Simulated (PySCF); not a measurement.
Precursor series Zn N(CH3)2-H. Isolated molecules, 0 K electronic values unless said otherwise. One relaxed conformer stands for each flexible species; it need not be the lowest.

Level of theory: TPSSh-D3(BJ)/def2-TZVP // PBE-D3(BJ)/def2-SVP (PySCF 2.14.0). All candidates: neutral, multiplicity 1. 

```yaml
HOMO–LUMO gap: 6.56 eV
LUMO: -0.94 eV
HOMO: -7.49 eV
```

Problem. Which member has these values?
A. [Zn(N(CH3)2)2]
B. [Zn(H)2]
C. [Zn(N(CH3)2)(H)]

Solution. B, [Zn(H)2]. The others give [Zn(N(CH3)2)(H)]: 4.45 eV, -0.61 eV, -5.06 eV; [Zn(N(CH3)2)2]: 4.47 eV, -0.57 eV, -5.04 eV
